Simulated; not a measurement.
The numbers below are computed, except where a source is named.
Correlation energies from several functionals, in hartree. Species: Tc+ [Kr] 4d5 5s1; Pb4+ [Xe] 4f14 5d10; Bi4+ [Xe] 4f14 5d10 6s1; Rh4+ [Kr] 4d5; Re [Xe] 4f14 5d5 6s2. Level of theory: non-relativistic Kohn-Sham, exchange-only B88, spin-polarised, spherical densities, point nucleus (a radial shooting solver on a logarithmic mesh with Libxc functionals). Every spin shell is full or empty, so the densities are truly spherical. Functionals are evaluated on that one density, not self-consistently.

functional,Tc+,Pb4+,Bi4+,Rh4+,Re
PW92,-3.8786,-8.3669,-8.4676,-3.9646,-7.6632
VWN5,-3.8966,-8.4011,-8.5022,-3.9829,-7.6955
PZ,-3.8704,-8.3741,-8.4749,-3.9559,-7.6630
Wigner,-2.0896,-4.2569,-4.2915,-2.1118,-3.9428
Chachiyo,-3.8216,-8.2787,-8.3786,-3.9071,-7.5729
PBE,-2.1150,-4.9255,-4.9794,-2.1573,-4.4709
PBEsol,-2.4060,-5.5042,-5.5666,-2.4497,-5.0164
LYP,-2.0298,-4.3241,-4.3754,-2.0680,-3.9884
P86,-2.3983,-5.5242,-5.5873,-2.4445,-5.0356
PW91,-2.2929,-5.2859,-5.3452,-2.3418,-4.8025
OP (B88),-1.9605,-4.2614,-4.3036,-2.0060,-3.8954
revTPSS,-2.1393,-4.9600,-5.0130,-2.1838,-4.5088
SCAN,-2.1168,-4.9281,-4.9923,-2.1410,-4.5347
r2SCAN,-2.1337,-4.9425,-5.0068,-2.1568,-4.5520
Tao-Mo,-2.0325,-4.8183,-4.8716,-2.0770,-4.3660

Run times: 5 timed runs behind this needed 0.28 to 0.46 s of wall time each (median 0.4 s), on one thread (processor not recorded).
